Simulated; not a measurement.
`BCO[SiH2][SiH3]` + `O=CO` → `O=CO[SiH2][SiH3]` + `BCO`  (ligand exchange at the Si–O bond)

Program: an electronic-structure code. Geometries: PBE0-D4/def2-TZVP. ΔE: electronic, gas phase. CCSD(T)/CBS adds triple-zeta CCSD(T) − MP2 to the extrapolated MP2 energy (def2 sets, frozen cores). This one scheme is used for every species. DFT in def2-TZVPP. HSE06 is defined as in plane-wave codes. Each species was taken in one conformer, which may not be the lowest. Close contacts that the SMILES don't draw, and that count in the energies: O···B 1.68 Å in `BCO`.

| level | ΔE (kJ/mol) | difference from CCSD(T)/CBS |
| --- | --- | --- |
| r2SCAN-D4 | -0.4 | -1.3 |
| B97M-V | 6.0 | 5.1 |
| PBE0-D4 | 2.1 | 1.2 |
| HSE06-D4 | 2.2 | 1.3 |
| BHLYP-D4 | 16.3 | 15.4 |
| CAM-B3LYP-D4 | 8.7 | 7.8 |
| ωB97M-V | 0.1 | -0.8 |
| B2PLYP | 6.3 | 5.4 |
| BLYP | 10.2 | 9.3 |
| PBE0 | 2.5 | 1.6 |
| BHLYP | 17.3 | 16.4 |
| HF/def2-SVP | 31.1 | 30.2 |
| CCSD/def2-SVP | -0.9 | -1.8 |
| CCSD(T)/def2-SVP | -6.3 | -7.2 |
| HF/def2-TZVPP | 36.1 | 35.2 |
| HF/CBS(def2) | 36.9 | 36.0 |
| CCSD(T)/CBS | 0.9 | 0 |

Largest T1 diagnostic among the species: 0.016.

In def2-TZVPP, CCSD(T) changes the Hartree–Fock value by −36.9 kJ/mol (the triples alone add −6.2 kJ/mol) and MP2 changes it by −39.9 kJ/mol. From r2SCAN to r2SCAN0 (25 % exact exchange), in def2-TZVPP and without D4, ΔE moves by +3.7 kJ/mol.

CCSD(T)/CBS has its own doubt, a few kJ/mol and more with outer-core shells, so smaller differences from it don't rank the levels.

Wall times of runs on species here (5 to 14 atoms): PBE0-D4/def2-TZVPP single point (4 runs), 1.6 to 4.3 s each; CCSD(T)/def2-SVP single point (4 runs), 1.1 to 8 s each; wB97M-V/def2-TZVPP single point (4 runs), 4.5 to 16 s each; PBE0-D4/def2-TZVP vibrational analysis (4 runs), 49 s to 3.8 min each. They ran on 2 to 4 threads of various AMD EPYC and Arm Neoverse processors. The hosts were shared with other jobs. The program was a development build.
